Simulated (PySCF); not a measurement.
# Removing the step error of a finite difference

System: BeBrI, singlet, geometry from GFN2-xTB (such geometries of metal compounds can be far from the true shape) (core potentials on I). Level: PBE/def2-SVP, polarisability run with PySCF. Sums are taken with unrounded values, so a last digit can differ.

Second differences of the energy in a field along z gave a polarisability along z of 91.624 bohr³ at step 0.005 and 91.858 bohr³ at step 0.02 (atomic units).

Task: Extrapolate to zero step.

Result: The leading error of a symmetric difference goes as h², so A(h) = A0 + c h². Then c = (91.858 - (91.624))/(0.02² - 0.005²) = 623 (atomic units) and A0 = 91.624 - c × 0.005² = 91.608 bohr³. The analytic value from the same program and level is 91.608 bohr³: the smaller step missed it by 0.016, the extrapolation by 0.000.
